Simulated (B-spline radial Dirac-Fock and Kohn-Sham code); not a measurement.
Lr⁷⁺: non-radiative channels of the 2s vacancy

System: lawrencium as Lr⁷⁺ in the configuration [Rn] 5f10.

The computed values come from a radial finite-basis atomic code: one-electron (LDA, Dirac) transition rates at Dirac-Fock energies. Kinetic energies are configuration averages from the vacuum level; the two-hole energies are estimated from single-hole states.

| transition | kinetic energy (eV) | width (meV) | share (%) |
| --- | --- | --- | --- |
| L1-L2N6 | 129.2 | 193 | 1.4 |
| L1-L2N7 | 151.9 | 257 | 1.9 |
| L1-L2O1 | 311.1 | 102 | 0.7 |
| L1-L2O2 | 403.0 | 71.6 | 0.5 |
| L1-L3M3 | 1597.0 | 399 | 2.9 |
| L1-L3M4 | 2263.2 | 3300 | 24.2 |
| L1-L3M5 | 2577.6 | 3800 | 28.0 |
| L1-L3N1 | 5353.5 | 252 | 1.9 |
| L1-L3N2 | 5562.6 | 102 | 0.7 |
| L1-L3N3 | 6021.2 | 110 | 0.8 |
| L1-L3N4 | 6348.9 | 583 | 4.3 |
| L1-L3N5 | 6431.2 | 662 | 4.9 |
| L1-L3N6 | 6872.8 | 312 | 2.3 |
| L1-L3N7 | 6895.5 | 362 | 2.7 |
| L1-L3O4 | 7406.7 | 129 | 0.9 |
| L1-L3O5 | 7425.8 | 144 | 1.1 |
| L1-M1M1 | 13975.1 | 98.3 | 0.7 |
| L1-M1M2 | 14444.0 | 211 | 1.6 |
| L1-M1M3 | 16066.4 | 264 | 1.9 |
| L1-M1M4 | 16737.1 | 184 | 1.4 |
| L1-M1M5 | 17039.2 | 203 | 1.5 |
| L1-M2M5 | 17484.1 | 97.6 | 0.7 |
| L1-M4M5 | 19785.1 | 261 | 1.9 |
| L1-M1N3 | 20449.6 | 72.5 | 0.5 |

Coster-Kronig rates are the weakest part of this model and often come out 1.5 to 2.5 times too large. The listed channels hold 90 % of the non-radiative rate. Summed by principal shells, of 13.6 eV in all: LLM 55.1 %, LLN 20.8 %, LMM 10.6 %, LLO 5.7 %, LMN 4.9 %, LMO 1.2 %.
